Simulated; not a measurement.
Total energies of CH8BNSi.

Z-matrix (Å, degrees):
```
B
C 1 1.509
Si 1 2.057 2 93.4
H 1 1.207 2 114.9 3 102.4
H 1 1.209 2 116.9 3 -109.4
N 2 1.321 1 126.6 3 98.3
H 2 1.091 1 120.8 3 -76.5
H 3 1.489 1 107.9 2 176.8
H 3 1.494 1 114.5 2 57.5
H 3 1.495 1 112.8 2 -64.3
H 6 1.008 2 119.4 1 5.3
H 6 1.006 2 122.8 1 -168.5
```

The species carries charge 0 and has multiplicity 1. The bonds changed during the relaxation, so this is another structure than the one it started from. All single points use the PBE0-D4/def2-TZVP geometry. It is one conformer, not always the lowest. Basis def2-TZVPP, the Gaussian-basis code of the program.

RPA on PBE orbitals: Hartree–Fock energy of these orbitals -410.55577 Eh, correlation -1.11961 Eh (frozen core).

```json
{"functional": "LDA (SPW92)", "kind": "LDA", "energy without D4 (Eh)": "-409.72955", "D4 term (kJ/mol)": "–"}
{"functional": "PBE", "kind": "GGA", "energy without D4 (Eh)": "-411.71845", "D4 term (kJ/mol)": "-22.0"}
{"functional": "revPBE", "kind": "GGA", "energy without D4 (Eh)": "-411.94618", "D4 term (kJ/mol)": "-69.2"}
{"functional": "BLYP", "kind": "GGA", "energy without D4 (Eh)": "-411.97452", "D4 term (kJ/mol)": "-48.7"}
{"functional": "r2SCAN", "kind": "meta-GGA", "energy without D4 (Eh)": "-411.93913", "D4 term (kJ/mol)": "-5.5"}
{"functional": "B97M-V", "kind": "meta-GGA with VV10", "energy without D4 (Eh)": "-411.97071", "D4 term (kJ/mol)": "–"}
{"functional": "B3LYP", "kind": "global hybrid, 20 %", "energy without D4 (Eh)": "-412.07609", "D4 term (kJ/mol)": "-35.4"}
{"functional": "r2SCANh", "kind": "meta-GGA hybrid, 10 %", "energy without D4 (Eh)": "-411.93166", "D4 term (kJ/mol)": "-5.8"}
{"functional": "HSE06 (plane-wave form)", "kind": "screened hybrid", "energy without D4 (Eh)": "-411.75011", "D4 term (kJ/mol)": "-17.2"}
{"functional": "BHLYP", "kind": "global hybrid, 50 %", "energy without D4 (Eh)": "-411.96208", "D4 term (kJ/mol)": "-26.2"}
{"functional": "CAM-B3LYP", "kind": "range-separated hybrid", "energy without D4 (Eh)": "-411.97459", "D4 term (kJ/mol)": "-18.7"}
{"functional": "ωB97X-V", "kind": "range-separated hybrid GGA with VV10", "energy without D4 (Eh)": "-411.95584", "D4 term (kJ/mol)": "–"}
{"functional": "ωB97M-V", "kind": "range-separated hybrid meta-GGA with VV10", "energy without D4 (Eh)": "-411.94266", "D4 term (kJ/mol)": "–"}
{"functional": "PBE-QIDH", "kind": "double hybrid", "energy without D4 (Eh)": "-411.65704", "D4 term (kJ/mol)": "–"}
```

Question: Give the same for PBE0, r2SCAN0, LC-ωPBE, B2PLYP. (Estimate.)

Answer: The calculation gave: 
```csv
functional,kind,energy without D4 (Eh),D4 term (kJ/mol)
PBE0,"global hybrid, 25 % exact exchange",-411.76445,-18.5
r2SCAN0,"meta-GGA hybrid, 25 %",-411.92144,-6.4
LC-ωPBE,long-range corrected hybrid,-411.86715,–
B2PLYP,double hybrid,-411.80154,–
```

B3LYP takes the VWN-RPA correlation (the form of Gaussian; ORCA's B3LYP/G). HSE06 is the plane-wave form, built on full-range PBE exchange. The double hybrids freeze the cores in their second-order part.

LC-ωPBE has ω = 0.4 bohr⁻¹.

Wall-clock times of runs on this molecule (12 atoms): LC-wPBE/def2-TZVPP single point, 4.8 s; PBE0-D4/def2-TZVPP single point, 5.5 s; wB97X-V/def2-TZVPP single point, 15 s; wB97M-V/def2-TZVPP single point, 22 s; PBE0-D4/def2-TZVP relaxation, 53 s; PBE0-D4/def2-TZVP vibrational analysis, 4.1 min. They ran on 2 threads of Arm Neoverse V1. The hosts were shared, and the program was a development build.
